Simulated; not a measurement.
Gas-phase electronic energies from the program, PBE0-D4/def2-TZVP geometries. CBS: MP2 limit from def2 TZ/QZ plus the TZ coupled-cluster correction, frozen cores. Functionals use def2-TZVPP. Each species was taken in one conformer, which may not be the lowest.

`C=C(F)BC` → `B/C=C/CF`  (isomerisation)

Q: Is it downhill or uphill in electronic energy at CCSD(T)/CBS, and by how much? (Best estimate.)

A: the program gave: Uphill: ΔE = +0.52 eV.

Q: What do these levels give: r2SCAN-D4, PBE0-D4, r2SCAN, SCS-MP2/def2-TZVPP, HF/CBS(def2), MP2/CBS(def2)? (Estimate.)

A: The calculation gave: r2SCAN-D4 0.59, PBE0-D4 0.56, r2SCAN 0.59, SCS-MP2/def2-TZVPP 0.46, HF/CBS(def2) 0.38, MP2/CBS(def2) 0.51 eV.

Largest T1 diagnostic among the species: 0.012.

From PBE to PBE0 (25 % exact exchange), in def2-TZVPP and without D4, ΔE moves by −0.04 eV. In def2-TZVPP, CCSD(T) changes the Hartree–Fock value by +0.13 eV (the triples alone add +0.02 eV) and MP2 changes it by +0.12 eV.

Wall times of runs on species here (11 atoms): PBE0-D4/def2-TZVPP single point (2 runs), 1.1 to 2.1 s each; CCSD(T)/def2-TZVPP single point (2 runs), 29 s to 1.9 min each. They ran on 4 threads of Arm Neoverse V1 or Intel Xeon 6975P-C. The hosts were shared, and the program was a development build.
